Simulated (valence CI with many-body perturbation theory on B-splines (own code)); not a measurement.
## Questions on Cf¹⁷⁺

Computed by valence CI with perturbative core correlation (CI+MBPT): three valence electrons over a frozen Dirac-Fock core [Xe] 4f14 5d10, radial functions for each j: 8 s, 8 p, 9 d, 9 f, 6 g, 3 h, 2 i, with the one-electron correlation potential Σ1 (screened to all orders), the two-electron term Σ2, the three-electron term Σ3, Breit, model QED; selected single and double excitations, second order for the rest (own B-spline code, finite nucleus).

No measured spectrum was set against this ion. As an estimate, terms of the open shell hold to a few per cent of their energy, and close levels can change places; configurations with another count of f electrons can be misplaced by thousands of cm⁻¹. Core correlation moves these levels by up to 21000 cm⁻¹, and in measured spectra 5 to 20 % of such shifts remained as error; rates that hang on mixing are uncertain with them.

Levels are named by their leading jj configuration (3d3/2^4 stands for four electrons in 3d with j = 3/2), which in mixed levels can hold well under half, so a name can repeat and another be missing.

Rates and lifetimes use the calculated energies. Strong lines usually hold to 10 to 20 %, long lifetimes can be off by a factor of two.

Q: What is the ground level?

A: (5f5/2 6s^2) J=5/2, composition 99 % 5f6s² ²F°, g = 0.855.

Q: What is the ionisation energy?

A: 325.36 eV; NIST lists 334 ± 16 eV (theoretical).

Q: Where does the other parity begin?

A: At (5f5/2^2 6s) J=7/2, 24.735 eV.

Q: Among levels below 59.312 eV, which E1 lines absorb most strongly from the ground level?

A: to (5f5/2 6s 6p3/2) J=7/2 at 21.01 nm, f = 0.700; to (5f7/2 6s 6p3/2) J=5/2 at 21.69 nm, f = 0.232; to (6s 6p1/2 6p3/2) J=5/2 at 21.28 nm, f = 0.202.

Q: How well does LS coupling describe the low levels?

A: Among the lowest 20 levels the leading LS term, summed over configurations, holds 67 % on average. For single configurations the figures are 64 % in LS and 79 % in jj coupling. Terms mix most in the J = 9/2 level at 27.685 eV, where the leading one holds 36 %.

Q: Name the longest-lived excited levels whose lifetime is computed, and their main decay.

A: (6s^2 6p1/2) J=1/2 at 2.727 eV lives 4.31 s, mostly by E2 to (5f5/2 6s^2) J=5/2; (5f5/2 5f7/2 6s) J=11/2 at 30.552 eV lives 22.9 ms, mostly by M1 to (5f5/2 5f7/2 6s) J=9/2; (5f7/2^2 6s) J=13/2 at 28.882 eV lives 18.8 ms, mostly by M1 to (5f5/2 5f7/2 6s) J=11/2.

The run behind this needed 6.9 min of wall time on one thread of Intel Xeon Platinum 8259CL (Skylake/Cascade Lake). The host was shared with other jobs, which can slow a run.
